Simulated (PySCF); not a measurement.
Two species compared at the same levels of theory.

First species: InCl2(NCO), CCl2InNO.
SMILES: `O=C=[N][In]([Cl])[Cl]`

Second species: Cu(SMe2)(CF3), C₃H₆CuF₃S (singlet state).
Geometry (PBE0-D3(BJ)/def2-SVP, Å), atoms numbered from 1 in this order:
```
atom  x, y, z in Å
Cu1    0.7046    0.3329   -0.9815
S2     0.6026    0.2680    1.2601
C3     0.2203   -1.4675    1.5941
C4    -0.9964    1.0443    1.5908
H5    -0.6151   -1.8160    0.9718
H6    -0.0118   -1.5943    2.6608
H7     1.1219   -2.0446    1.3493
H8    -1.7870    0.6045    0.9678
H9    -1.2435    0.9410    2.6568
H10   -0.8910    2.1095    1.3451
C11    0.7189    0.3816   -2.9293
F12   -0.3530   -0.2295   -3.5042
F13    1.7990   -0.2162   -3.4975
F14    0.7114    1.6424   -3.4409
```

Levels: wB97X-D/def2-SVPD for HOMO energy, LUMO energy, HOMO–LUMO gap and static isotropic polarisability; TDDFT wB97X-D/def2-SVPD for lowest singlet excitation; TDA wB97X-D/def2-SVPD for lowest triplet excitation (Tamm–Dancoff). Geometries: PBE0-D3(BJ)/def2-SVP. Each structure is a single optimised conformer of the isolated species (atoms past krypton carry core potentials, spin–orbit coupling is left out). Electronic properties by PySCF.

**Question.** Which has the higher HOMO energy?

**Answer.** The second: -8.36 eV against -10.98 eV, a difference of 2.62 eV.

**Question.** Which has the higher LUMO energy?

**Answer.** The second: 0.84 eV against -1.45 eV, a difference of 2.29 eV.

**Question.** Which has the higher static isotropic polarisability?

**Answer.** The second: 83.4 au against 80.9 au, a difference of 2.5 au.

**Question.** Which has the higher T1 energy?

**Answer.** The first: 4.88 eV against 4.65 eV, a difference of 0.23 eV.

**Question.** Which has the higher S1 energy?

**Answer.** The first: 5.22 eV against 4.93 eV, a difference of 0.29 eV.

**Question.** Which has the higher HOMO–LUMO gap?

**Answer.** The first: 9.53 eV against 9.20 eV, a difference of 0.33 eV.

On the first: In wavenumbers S1 is 42100 cm⁻¹ (1 eV = 8065.54 cm⁻¹). The vertical singlet–triplet gap S1 − T1 is 0.34 eV (TDDFT singlet less Tamm–Dancoff triplet). Atoms past krypton carry effective core potentials; spin–orbit coupling is left out.

On the second: The polarisability is 12.36 Å³ as a volume (1 au = 0.148185 Å³), or 0.87 au for each of the 96 electrons. In wavenumbers S1 is 39800 cm⁻¹ (1 eV = 8065.54 cm⁻¹).

Cost: of two timed runs behind this (TDDFT wB97X-D/def2-SVPD; inputs of 6 to 14 atoms), the shorter took 1.7 min of wall time and the longer 3.2 min, on one thread of AMD EPYC (where recorded). Some hosts were shared with other jobs.
